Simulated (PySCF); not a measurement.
**TDDFT excited states: C2H4Ga2N2S2**

Compound: (H2Ga-mu-NCS)2, C2H4Ga2N2S2.
Structure used (PBE0-D3(BJ)/def2-SVP), in Å, numbered top down from 1:
```xyz
12
C2H4Ga2N2S2 angstrom
Ga    -0.9923   -1.0024    0.5988
H     -2.0567   -0.3575    1.5359
H     -0.7642   -2.4798    0.1597
N     -0.8119    0.1821   -1.0591
C     -1.5482    0.3579   -2.0091
S     -2.4922    0.5874   -3.2353
Ga     1.0163    0.9763   -0.5957
H      2.0755    0.3211   -1.5319
H      0.7981    2.4577   -0.1652
N      0.8312   -0.1984    1.0674
C      1.5606   -0.3594    2.0254
S      2.4992   -0.5680    3.2599
```

Computed with TDDFT wB97X-D/def2-SVPD, vertical, gas phase, core orbitals frozen in the response in PySCF. Relativistic effects, spin–orbit coupling among them, are left out although an element past zinc is present.

| state | E (eV) | E (hartree) | f | main configurations (H = HOMO, L = LUMO) |
| --- | --- | --- | --- | --- |
| S1 | 4.30 | 0.1581 | 0.0000 | H→L (60%), H-1→L+1 (33%) |
| S2 | 4.33 | 0.1590 | 0.0000 | H-1→L (58%), H→L+1 (35%) |
| S3 | 5.17 | 0.1901 | 0.0000 | H-2→L (41%), H→L+2 (24%), H-3→L+1 (18%) |
| S4 | 5.21 | 0.1915 | 0.056 | H-3→L (35%), H-2→L+1 (23%), H-1→L+2 (23%) |
| S5 | 5.78 | 0.2126 | 0.0000 | H-2→L+2 (61%), H-3→L+4 (35%) |
| S6 | 5.82 | 0.2137 | 0.0000 | H-3→L+2 (56%), H-2→L+4 (40%) |
| S7 | 6.33 | 0.2325 | 0.0000 | H→L+3 (77%) |
| S8 | 6.34 | 0.2328 | 0.0000 | H-1→L+1 (32%), H-5→L (31%), H→L (28%) |
| S9 | 6.47 | 0.2377 | 0.0000 | H→L+1 (54%), H-1→L (25%), H-5→L+1 (9%) |
| S10 | 6.65 | 0.2444 | 0.029 | H-1→L+3 (76%), H→L+5 (11%) |
| S11 | 6.70 | 0.2463 | 0.029 | H-4→L (96%) |
| S12 | 6.89 | 0.2533 | 0.0000 | H-2→L+3 (78%) |
| S13 | 6.90 | 0.2536 | 0.0001 | H-2→L (45%), H→L+2 (30%), H-2→L+3 (8%) |
| S14 | 7.11 | 0.2612 | 2.640 | H-2→L+1 (44%), H-1→L+2 (30%), H→L+4 (13%) |
| S15 | 7.12 | 0.2616 | 0.412 | H-3→L (57%), H-2→L+1 (27%) |

Triplets, Tamm–Dancoff:

```tsv
state	E (eV)	λ (nm)	main configurations (H = HOMO, L = LUMO)
T1	4.08	304.2	H→L (59%), H-1→L+1 (34%)
T2	4.11	301.8	H-1→L (57%), H→L+1 (35%)
T3	4.30	288.0	H-2→L (55%), H-3→L+1 (33%)
T4	4.33	286.1	H-3→L (52%), H-2→L+1 (34%)
```

The lowest singlet comes at 288 nm (415 kJ/mol) in the ultraviolet; it is dark (f under 0.0005); its leading configuration is HOMO→LUMO (60%). The most intense listed level is S14 at 7.11 eV (174 nm, f = 2.640), 2.81 eV above S1. S7/S8 and S12/S13 lie within about 0.01 eV of each other in each set. Löwdin shares by element: HOMO sulfur 42%, nitrogen 20% (atoms not listed hold the other 38%); LUMO sulfur 30%, carbon 27% (atoms not listed hold the other 44%). Weighted by f, the mean energy of these states is 7.07 eV. Orbital energies (eV): HOMO-3 -10.31, HOMO-2 -10.06, HOMO-1 -9.78, HOMO -9.54, LUMO -0.47, LUMO+1 0.19, LUMO+2 0.62. Of the 15 states listed, 5 reach f = 0.01 and 10 stay under 0.0005. Only the lowest 15 singlets were computed, as vertical energies without vibronic structure.

One conformer stands for the species.

The TDDFT wB97X-D/def2-SVPD run behind this (12 atoms in its input) took 79 s (wall time) on one thread of Intel Xeon 6975P-C, with a peak memory of 1.3 GiB. The host was shared with other jobs.
